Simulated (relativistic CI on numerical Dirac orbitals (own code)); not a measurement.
# Am17+: q coefficients

Computed by Dirac-Coulomb-Breit CI, orbitals from a KLI potential per configuration, derivatives by finite differences, unscaled Slater integrals, QED left out (own radial code, finite nucleus).

Configurations in the expansion (outside the closed core [Kr] 4d10 4f14 5s2): 5p⁶5d¹⁰, 5p⁶5d⁹5f, 5p⁶5d⁹6s, 5p⁶5d⁹6p, 5p⁵5d¹⁰5f. Double excitations out of closed p, d and f shells are left out; levels of such configurations are missing from the list, as are those of other unlisted configurations, and high levels can miss mixing partners.

With x = (α/α₀)² − 1 an excitation energy changes as ω = ω₀ + qx; K = 2q/ω₀ is the relative enhancement. Terms are leading LS components, so labels can repeat.

Lowest level 5p⁶5d¹⁰ ¹S0.

```tsv
Level	ω₀ (cm⁻¹)	q (cm⁻¹)	K
5p⁶5d⁹6s ³D3	781037	-428700	-1.1
5p⁶5d⁹6s ¹D2	789008	-423200	-1.07
5p⁶5d⁹6s ³D1	872641	-337800	-0.774
5p⁶5d⁹6s ³D2	878304	-334700	-0.762
5p⁶5d⁹5f ³P°0	943434	-16530	-0.035
5p⁶5d⁹5f ³P°1	953631	-13110	-0.0275
5p⁶5d⁹5f ³P°2	971204	-22530	-0.0464
5p⁶5d⁹5f ³H°5	975599	-16570	-0.034
5p⁶5d⁹5f ³H°6	982408	-4549	-0.00926
5p⁶5d⁹5f ³F°3	986383	-38270	-0.0776
5p⁶5d⁹5f ¹D°2	989601	-9575	-0.0194
5p⁶5d⁹5f ³G°4	991948	-15880	-0.032
5p⁶5d⁹5f ³F°4	1003344	-4636	-0.00924
5p⁶5d⁹6p ³P°2	1009944	-354500	-0.702
5p⁶5d⁹5f ³G°5	1011191	-4979	-0.00985
5p⁶5d⁹6p ³F°3	1014360	-302200	-0.596
5p⁶5d⁹5f ¹F°3	1016933	-47640	-0.0937
5p⁶5d⁹5f ³D°1	1028344	23910	0.0465
5p⁶5d⁹5f ³H°4	1063201	70920	0.133
5p⁶5d⁹5f ¹D°2	1066023	64860	0.122
5p⁶5d⁹5f ³D°2	1076484	63850	0.119
5p⁶5d⁹5f ¹H°5	1085624	83830	0.154
5p⁶5d⁹5f ³G°3	1090976	76530	0.14
```

At this charge energies of transitions that change n are usually good to better than 1 %, and those within a shell (Δn = 0) to a few per cent.
